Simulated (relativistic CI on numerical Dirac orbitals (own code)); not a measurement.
Radial Dirac CI calculation of Pr52+.

Command:

```sh
python run_levels.py task.json out
```

Input:

```
atom Pr  Z=59  charge=52  electrons=7
nucleus A=141  rms_radius_fm=4.8919
hamiltonian dirac-coulomb  breit=on  qed=on  c_scale=1.25
orbitals kli  potential=per-configuration
slater_scale 1
correlation none
mixing on
grid step=0.02 r_max=2.5
scf mixing=0.05 start=green max_iterations=150 tolerance=2e-08 node_fill=0.05
configurations
  [He] 2s2 2p3
  [He] 2s 2p4
  [He] 2p5
end
```

Output:

```
SCF 1: [He] 2s2 2p3
 iter      energy (Ha)   residual   last orbital (Ha)
    1     -5554.912910   2.57e+00   -425.60457
    2     -5555.460543   2.45e+00   -422.88614
    3     -5560.541533   3.49e-02   -373.19412
    4     -5560.542083   2.84e-02   -373.28333
    5     -5560.543184   9.45e-05   -373.37105
    6     -5560.543184   6.07e-05   -373.37278
    7     -5560.543184   4.29e-06   -373.37288
    8     -5560.543184   2.90e-07   -373.37291
    9     -5560.543184   4.19e-08   -373.37290
   10     -5560.543184   4.70e-10   -373.37290
SCF 2: [He] 2s 2p4
 iter      energy (Ha)   residual   last orbital (Ha)
    1     -5537.418263   2.65e+00   -425.60457
    2     -5538.020307   2.51e+00   -422.80989
    3     -5543.602749   3.59e-02   -371.85326
    4     -5543.603256   3.07e-02   -371.92790
    5     -5543.604819   1.03e-04   -372.00624
    6     -5543.604819   6.34e-05   -372.00808
    7     -5543.604819   3.16e-06   -372.00820
    8     -5543.604819   3.01e-07   -372.00824
    9     -5543.604819   3.81e-08   -372.00823
   10     -5543.604819   1.76e-10   -372.00824
SCF 3: [He] 2p5
 iter      energy (Ha)   residual   last orbital (Ha)
    1     -5518.132485   2.72e+00   -425.60457
    2     -5518.799026   2.58e+00   -422.73366
    3     -5524.970708   4.14e-02   -370.45484
    4     -5524.971477   3.56e-02   -370.53997
    5     -5524.974265   1.51e-04   -370.65297
    6     -5524.974266   4.29e-05   -370.65538
    7     -5524.974266   4.04e-06   -370.65578
    8     -5524.974266   7.06e-08   -370.65585
    9     -5524.974266   5.57e-08   -370.65585
   10     -5524.974266   9.37e-11   -370.65585
orbital energies (Ha): 1s -1682.1736  2s -393.5270  2p1/2 -385.2968  2p3/2 -373.3729
configuration averages (Ha): Dirac-Coulomb, Breit, QED
  2s2 2p3                      -5560.543184    2.935155    4.177544
  2s 2p4                       -5543.604819    2.995755    3.952194
  2p5                          -5524.974266    3.086389    3.727541
levels: no., configuration, term, J, E (cm-1), weight
   1 2s2 2p3                2P*  3/2              0.0  0.46
   2 2s2 2p3                4S*  3/2        2326227.1  0.54
   3 2s2 2p3                2D*  5/2        2512827.0  1.00
   4 2s2 2p3                2P*  1/2        2772602.9  1.00
   5 2s 2p4                 4P   5/2        4183391.6  0.77
   6 2s 2p4                 2S   1/2        4778885.9  0.58
   7 2s 2p4                 2P   3/2        4798255.3  0.41
   8 2s2 2p3                2P*  3/2        5109571.8  0.53
   9 2s 2p4                 4P   3/2        6694142.4  0.76
  10 2s 2p4                 2D   5/2        6991042.3  0.77
  11 2s 2p4                 2P   1/2        7298160.9  0.59
  12 2s 2p4                 2P   3/2        7412362.2  0.52
  13 2p5                    2P*  3/2        9481645.1  0.99
  14 2s 2p4                 2S   1/2        9790233.9  0.37
lowest total energy -5564.967040 Ha
end: converged
```

Against the reference input this run has: speed of light × 1.25, grid step 0.02, SCF mixing 0.05. The reference run ends at -5667.572185 Ha with Breit and QED terms. With a changed speed of light or nuclear radius the levels are not those of the real ion, and the QED model is not rescaled.
